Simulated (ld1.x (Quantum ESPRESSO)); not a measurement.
**How hard is this Sr TM potential?**

strontium (Sr), norm-conserving Troullier–Martins (Kleinman–Bylander form), made with ld1.x (Quantum ESPRESSO) 7.5 (revPBE, scalar-relativistic). Core [Ar] 3d10, reference 4s2 4p6 4d0 5s1.5 5p0.5. Waves: 4p (bound): rc 1.40 bohr; 4d (bound, empty): rc 3.10 bohr; 4s (bound): rc 1.55 bohr. Local part: the s channel. Core correction: Bessel-smoothed model core inside 1.00 bohr.

Occupied shells without a wave of their own: 5p, 5s. They enter only through the test configuration that unscreens the potential, and ld1.x also counts them in the model core charge.

The pseudo-atom Hamiltonian at the reference potential is diagonalised in spherical Bessel functions j_l(qr) that vanish at 20 bohr, with q² up to the cutoff. All-electron valence levels (Ry): 4p -1.7279, 5p -0.1150, 4d -0.1247, 4s -3.0575, 5s -0.2810.

Q: How do the lowest levels (Ry) of each channel move with the cutoff, and are there ghosts?

A:

```
cutoff (Ry)     p #1     p #2    p #3     d #1     s #1     s #2    f #1  Σ f·Δε (mRy)
          8  -1.6085  -0.1061  0.0263  -0.0863  -2.7354  -0.2568  0.0715        1409.0
         18  -1.6947  -0.1158  0.0229  -0.1245  -3.0000  -0.2786  0.0714         325.1
         35  -1.7239  -0.1166  0.0227  -0.1247  -3.0430  -0.2847  0.0714          54.7
         50  -1.7269  -0.1169  0.0226  -0.1247  -3.0530  -0.2852  0.0714          15.3
         80  -1.7277  -0.1169  0.0226  -0.1247  -3.0570  -0.2857  0.0714           2.4
        120  -1.7279  -0.1169  0.0226  -0.1247  -3.0575  -0.2857  0.0714           0.2
        400  -1.7279  -0.1169  0.0226  -0.1247  -3.0575  -0.2857  0.0714           0.0
```

Result: no extra level below or beside the all-electron valence levels (p, d, s, f tested); 10 mRy is reached at 60 Ry and 1 mRy at 100 Ry.

ld1.x takes every shell without a wave as core, so the model core holds the 5p, 5s electrons as well and exchange and correlation see them twice. This cancels in the reference configuration, but the file is broken for other ones, and its errors say nothing about a proper core correction. Its largest configuration-test error is -783 meV.

Run time: the run behind this took 2.3 s (wall time) on one thread (processor not recorded).
